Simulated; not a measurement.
Relaxation path of H10Si5 (intended: SMILES [SiH3][SiH]1[SiH2][SiH2][SiH2]1) (force-field geometry of the drawing). Calculation: PBE0/def2-TZVP, restricted.

SMILES: [SiH2]1[SiH2][SiH2][SiH]1[SiH3]
```xyz
15

Si     2.3403    -0.8108    -0.4284
Si     0.7962     0.4016     0.6310
Si    -0.9362    -0.8695     1.2316
Si    -2.2253     0.2042    -0.2424
Si    -0.4954     1.4902    -0.8266
H      2.9992    -1.7083     0.5317
H      1.6879    -1.6057    -1.4793
H      3.3345     0.0868    -1.0343
H      1.3063     1.2526     1.7158
H     -0.7357    -2.2805     0.8708
H     -1.3527    -0.6162     2.6186
H     -3.2920     0.9751     0.4129
H     -2.6556    -0.6733    -1.3406
H     -0.0746     1.2584    -2.2161
H     -0.6967     2.8954    -0.4445
```
Charge 0, spin multiplicity 1.

Energy above the end point at the optimiser's evaluations (trial steps that it rejected included):

```
evaluation | kcal/mol
        1 | ############################## 16.45
        3 | ### 1.44
        5 | ## 1.33
        7 | ## 1.29
        9 | ## 1.24
       11 | ## 1.20
       13 | ## 0.85
       15 | # 0.50
       17 |  0.15
       19 |  0.01
       21 |  0.00
       23 |  0.00
```

Distances along the way (Å):

```csv
evaluation,Si2–Si3,Si2–Si5,Si3–Si4
1,2.23,2.23,2.23
5,2.37,2.37,2.36
9,2.37,2.37,2.36
14,2.36,2.36,2.37
18,2.36,2.36,2.35
23,2.36,2.36,2.35
```

Outcome: the intended bonds are there; minimum (Cs).
